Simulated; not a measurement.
Reactions of `F[SiH2]N[SiH2]Cl`.

Isolated molecules relaxed with PBE0-D4/def2-TZVP; ΔE leaves out vibrations. CBS: MP2 limit from def2 TZ/QZ plus the TZ coupled-cluster correction, frozen cores. This one scheme is used for every species. For Ga, Ge outer-core shells are correlated without core-valence functions, which leaves a few kJ/mol of doubt a bond. Scalar relativity is left out up to krypton. One conformer a species, not always the lowest.

| reaction | CCSD/CBS(def2) (kcal/mol) | HF/CBS(def2) (kcal/mol) | CCSD(T)/CBS(def2) (kcal/mol) |
| --- | --- | --- | --- |
| `F[SiH2]N[SiH2]Cl` + `C[CH2][GeH2][SiH3]` → `F[SiH2][GeH2][SiH3]` + `CCN[SiH2]Cl` | 27.2 | 27.6 | 27.1 |
| `F[SiH2]N[SiH2]Cl` + `[OH][GeH]([F])[SiH3]` → `[SiH3]N[SiH2]Cl` + `[OH][Ge]([F])([F])[SiH3]` | 16.8 | 15.9 | 16.6 |
| `F[SiH2]N[SiH2]Cl` + `[CH3][Ge]([OH])([OH])[Cl]` → `C[SiH2]N[SiH2]F` + `[OH][Ge]([OH])([Cl])[Cl]` | 11.2 | 9.5 | 11.1 |
| `F[SiH2]N[SiH2]Cl` + `SS` → `SS[SiH2]Cl` + `N[SiH2]F` | 1.5 | 4.6 | 0.8 |
| `F[SiH2]N[SiH2]Cl` + H–F → `F[SiH2]N[SiH2]F` + HCl | -10.6 | -14.0 | -10.0 |
| `F[SiH2]N[SiH2]Cl` + `[CH3][Ga]([F])[F]` → `C[SiH2]N[SiH2]Cl` + `[F][Ga]([F])[F]` | 24.5 | 21.9 | 24.2 |
| `F[SiH2]N[SiH2]Cl` + `C[O][Ga]([OH])[SH]` → `O[SiH2]N[SiH2]F` + `C[O][Ga]([SH])[Cl]` | -15.3 | -18.1 | -14.9 |
| `F[SiH2]N[SiH2]Cl` + `BB(F)OC` → `COB(F)[SiH2]F` + `BN[SiH2]Cl` | -12.6 | -10.1 | -13.3 |
| `F[SiH2]N[SiH2]Cl` + `[CH3][GeH]([SiH3])[SH]` → `[SiH3][SiH2]N[SiH2]Cl` + `[CH3][GeH]([F])[SH]` | 24.8 | 24.9 | 24.4 |
| `F[SiH2]N[SiH2]Cl` + `S[SiH2]Cl` → `Cl[SiH2]S[SiH2]Cl` + `N[SiH2]F` | 0.6 | 4.0 | -0.1 |

Largest T1 diagnostic: 0.015, for `[F][Ga]([F])[F]`.

Wall times of runs on species here (2 to 14 atoms): PBE0-D4/def2-TZVP relaxation (30 runs), 0.65 to 84 s each on 2 to 4 threads, plus one NVIDIA H100 GPU for 3 of the runs; PBE0-D4/def2-TZVP vibrational analysis (23 runs), 1.2 s to 6.3 min each on 2 to 4 threads. They ran on various AMD EPYC, Arm Neoverse and Intel Xeon processors (where recorded). Some hosts and some GPUs were shared with other jobs. The program was a development build.
